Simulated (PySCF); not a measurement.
A species of formula C8H14F2 has this rotational fingerprint, computed with PBE0/pcSseg-1 in PySCF (dipole) on a GFN2-xTB geometry, gas phase:

| Item | Value |
| --- | --- |
| Rotational constants | A = 1504, B = 1018, C = 760.7 MHz |
| Dipole components | \|μa\| = 2.48 D, \|μb\| = 0.02 D, \|μc\| = 0.12 D |
| Inertial defect | -168.19 u·Å² |
| κ | -0.31 |

Task: Which candidate fits, each taken in the one conformer that was computed?
A. `[CH3:1]/[C:2]([F:3])=[C:4](\[CH2:5][F:6])[C:7]([CH3:8])([CH3:9])[CH3:10]` with C2–C4–C5–F6 -70°
B. `[F:1][C:2]1([F:3])[CH2:4][CH2:5][CH2:6][CH2:7][CH2:8][CH2:9][CH2:10]1` with F1–C2–C4–C5 -170°, C2–C4–C5–C6 -64°, C4–C5–C6–C7 -45°, C5–C6–C7–C8 103°
C. `[CH3:1]/[CH:2]=[CH:3]\[C:4]([CH3:5])([CH3:6])[CH2:7][CH:8]([F:9])[F:10]` with C2–C3–C4–C5 -68°, C3–C4–C7–C8 50°, C4–C7–C8–F9 82°
D. `[CH3:1][C:2]([CH3:3])([CH3:4])[C:5]1([CH:6]([F:7])[F:8])[CH2:9][CH2:10]1` with C2–C5–C6–F7 45°

Result: C. It is C/C=C\C(C)(C)CC(F)F, an asymmetric top, point group C1. The candidates at the same level (rigid rotor, commonest isotopes):

| SMILES | A (MHz) | B (MHz) | C (MHz) | μa (D) | μb (D) | μc (D) | Δ (u·Å²) | point group | rotor |
| --- | --- | --- | --- | --- | --- | --- | --- | --- | --- |
| C/C=C\C(C)(C)CC(F)F | 1504 | 1018 | 760.7 | 2.48 | 0.02 | 0.12 | -168.19 | C1 | asymmetric top |
| C/C(F)=C(\CF)C(C)(C)C | 1495 | 1163 | 799.5 | 0.23 | 0.24 | 1.45 | -140.57 | C1 | asymmetric top |
| CC(C)(C)C1(C(F)F)CC1 | 1628 | 1224 | 1028 | 1.30 | 1.64 | 0.38 | -231.57 | C1 | asymmetric top |
| FC1(F)CCCCCCC1 | 1871 | 1108 | 851.6 | 2.65 | 0.05 | 0.22 | -132.72 | C1 | asymmetric top |

`C/C(F)=C(\CF)C(C)(C)C` has B 14 % too high; `FC1(F)CCCCCCC1` has A 24 % too high; `CC(C)(C)C1(C(F)F)CC1` has C 35 % too high. No structure here is proved a minimum.

Cost: 4 timed runs behind this (PBE0/pcSseg-1 NMR shielding; inputs of 24 atoms) took 54 s to 1.9 min of wall time each, on one thread of Arm Neoverse N1 (where recorded). Some hosts were shared with other jobs, which can slow a run.
